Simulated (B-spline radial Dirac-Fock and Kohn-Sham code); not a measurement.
**X-ray scattering factor of No³⁺**

System: nobelium as No³⁺, [Rn] 5f13, inside a Watson sphere of charge -3 and radius 1.6 Å (a model of the Madelung potential; inside it an electron's potential energy is raised by 27.0 eV).

The computed values come from a B-spline atomic structure program: configuration-average Dirac-Fock orbitals. f₀ is the Fourier transform of the spherical electron density, S the Waller-Hartree incoherent function, and s = sin θ/λ. The electron scattering factor follows from the Mott-Bethe formula f_e = 0.023934 Å⁻¹·(Z − f₀)/s².

| s (Å⁻¹) | f₀ | S | f_e (Å) |
| --- | --- | --- | --- |
| 0 | 99.000 | 0.000 | – |
| 0.04 | 98.452 | 0.601 | 53.071 |
| 0.05 | 98.148 | 0.927 | 36.877 |
| 0.06 | 97.780 | 1.314 | 28.054 |
| 0.08 | 96.863 | 2.247 | 19.211 |
| 0.09 | 96.319 | 2.780 | 16.787 |
| 0.11 | 95.075 | 3.941 | 13.698 |
| 0.14 | 92.873 | 5.826 | 11.146 |
| 0.17 | 90.354 | 7.756 | 9.645 |
| 0.21 | 86.675 | 10.247 | 8.317 |
| 0.26 | 81.853 | 13.142 | 7.133 |
| 0.32 | 76.148 | 16.362 | 6.042 |
| 0.39 | 70.006 | 19.909 | 5.035 |
| 0.47 | 63.883 | 23.712 | 4.130 |
| 0.58 | 56.941 | 28.489 | 3.206 |
| 0.72 | 50.005 | 33.971 | 2.401 |
| 0.88 | 43.866 | 39.538 | 1.797 |
| 1.08 | 37.950 | 45.624 | 1.314 |
| 1.32 | 32.396 | 51.847 | 0.956 |
| 1.62 | 26.755 | 57.812 | 0.686 |
| 1.99 | 21.261 | 63.189 | 0.488 |
| 2.44 | 16.780 | 68.476 | 0.343 |
| 3 | 13.744 | 74.050 | 0.235 |

f₀ starts at the number of electrons, 99, and has fallen to half at s ≈ 0.73 Å⁻¹. The sum of ⟨r²⟩ over the electrons is 46.85 bohr². For an ion f_e diverges as s goes to zero, because of the net charge.
